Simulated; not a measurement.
All-electron atom: the copper ion Cu11+ in [Ne] 3s1 3p6 3d1 (not the ground configuration). Method: scalar-relativistic Kohn-Sham, LDA (Slater exchange, Perdew-Wang correlation), spin-polarised, spherical densities, finite nucleus; open shells are filled with parallel spins first; Fermi nuclear charge, rms radius 3.8823 fm; computed with a radial shooting solver on a logarithmic mesh with Libxc functionals.

X-ray form factor f0, the Fourier transform of the density (f0(0) = 18):

sin(theta)/lambda (1/angstrom)  f0 (electrons)
0.05                                    17.923
0.1                                     17.697
0.15                                    17.331
0.2                                     16.840
0.25                                    16.244
0.3                                     15.567
0.4                                     14.064
0.5                                     12.516
0.6                                     11.068
0.8                                      8.772
1                                        7.300
1.25                                     6.182
1.5                                      5.370
2                                        3.931

Cost: the calculation behind this took 0.11 s on one thread (processor not recorded).
